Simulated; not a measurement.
Reactions of `S[CH2][SbH2]`.

Computed with an electronic-structure code on PBE0-D4/def2-TZVP structures; ΔE is electronic, products minus reactants. CBS: MP2 limit from def2 TZ/QZ plus the TZ coupled-cluster correction, frozen cores. This one scheme is used for every species, atoms too. Functionals use def2-TZVPP. No spin–orbit coupling; open shells (•) take unrestricted orbitals. Spin–orbit coupling would lower the free atoms: a little for C, S. def2 core potentials past Kr. Bonds to Ga, Sb are less sure, by a few kJ/mol each and by 10 to 20 or more in all where they break to atoms, as the def2 sets lack core-valence functions. Scalar relativity is left out up to krypton. Each species was taken in one conformer, which may not be the lowest.

```
                                                    reaction  CCSD(T)/CBS(def2) (eV)
            `S[CH2][SbH2]` + `C#CO` → `C#C[O][SbH2]` + CH₃SH                   -0.45
              `S[CH2][SbH2]` + CH₃OH → `CO[CH2][SbH2]` + H₂S                    0.32
                   `S[CH2][SbH2]` + H₂ → `[CH3][SbH2]` + H₂S                   -0.80
                 `S[CH2][SbH2]` + HCl → `[Cl][SbH2]` + CH₃SH                   -0.88
`S[CH2][SbH2]` + `N[SiH](O)F` → `N[SiH](F)[O][SbH2]` + CH₃SH                   -0.38
                       `S[CH2][SbH2]` → C• + 5 H• + S• + Sb•                   23.98
   `S[CH2][SbH2]` + `[OH][GaH2]` → `[GaH2][O][SbH2]` + CH₃SH                   -0.30
                  `S[CH2][SbH2]` + `FCS` → `FCSCS` + stibine                       ?
              `S[CH2][SbH2]` + `C=N` → `C=[N][SbH2]` + CH₃SH                       ?
        `S[CH2][SbH2]` + silanol → `[SiH3][O][SbH2]` + CH₃SH                       ?
```

Question: Fill in the missing values. (Best estimate.)

Answer: the program gave: `S[CH2][SbH2]` + `FCS` → `FCSCS` + stibine: +0.12 eV; `S[CH2][SbH2]` + `C=N` → `C=[N][SbH2]` + CH₃SH: -0.06 eV; `S[CH2][SbH2]` + silanol → `[SiH3][O][SbH2]` + CH₃SH: -0.34 eV.

Largest T1 diagnostic: 0.016, for `[GaH2][O][SbH2]`.

Wall times of runs on species here (2 to 11 atoms): PBE0-D4/def2-TZVPP single point (22 runs), 0.05 to 3.9 s each on 2 to 4 threads; CCSD(T)/def2-TZVPP single point (22 runs), 0.1 s to 5.7 min each on 2 to 4 threads, plus one NVIDIA H100 GPU for one of the runs; PBE0-D4/def2-TZVP relaxation (22 runs), 0.15 s to 2 min each on 2 to 4 threads; PBE0-D4/def2-TZVP vibrational analysis (21 runs), 0.15 s to 3.2 min each on 2 to 4 threads. They ran on various AMD EPYC, Arm Neoverse and Intel Xeon processors (where recorded). Some hosts and some GPUs were shared, and the program was a development build.
